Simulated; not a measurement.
Values are calculated unless marked as measured or tabulated.
Ag XX, configuration [Ne] 3s2 3p5.75 3d10 4f0.25 (fractional occupations, a model configuration). Code: a radial shooting solver on a logarithmic mesh with Libxc functionals. Model: scalar-relativistic Kohn-Sham, PBE, spin-unpolarised, spherical densities, point nucleus.

X-ray form factor f0, the Fourier transform of the density (f0(0) = 28):

sin(theta)/lambda (1/angstrom)  f0 (electrons)
0.05                                    27.948
0.1                                     27.793
0.15                                    27.538
0.2                                     27.188
0.25                                    26.748
0.3                                     26.227
0.4                                     24.974
0.5                                     23.502
0.6                                     21.885
0.8                                     18.492
1                                       15.259
1.25                                    11.874
1.5                                      9.389
2                                        6.617

The calculation behind this took 0.08 s on one thread of Arm Neoverse V2. The host was shared, so the time is rough.
